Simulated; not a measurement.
Harmonic frequencies (cm⁻¹) at PBE0-D4/def2-TZVP from the program: 69, 89, 154, 156, 172, 237, 349, 528, 556, 561, 631, 656, 693, 842, 872, 1560, 1964, 2711, 3546, 3646, 3889.

Each molecule was computed in one conformer, which needn't be the lowest.

(1) Which molecule is it?
A. `[CH]1=N[SiH2][AlH]1`
B. `N=CBN`
C. `SC1=C[Se][SiH2]1`
D. `[NH2][SnH]([OH])[SH]`

Answers

(1) D.

Wall-clock times of runs on species here: PBE0-D4/def2-TZVP vibrational analysis (4 runs), 91 s to 5.2 min each. They ran on 2 to 4 threads of various Arm Neoverse and Intel Xeon processors. Shared hosts; development build.
